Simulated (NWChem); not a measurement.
```csv
,SMILES,formula,geometry optimised at
A,C([Si@H](Cl)F)O,CH4ClFOSi,PBE0/def2-SVP
B,C[Si](O)(F)Cl,CH4ClFOSi,PBE0/def2-SVP
C,CC#C[SiH2]O,C3H6OSi,B3LYP/6-31G* (spherical d)
D,O[Si@@H](Cl)CF,CH4ClFOSi,PBE0/def2-SVP
```

Rank by dipole moment, lowest first, as NWChem gives it at B3LYP/def2-SVP. Flexible species stand in one conformer each, which need not be the lowest.

B (1.13 D), D (1.53 D), A (2.22 D), C (2.70 D)
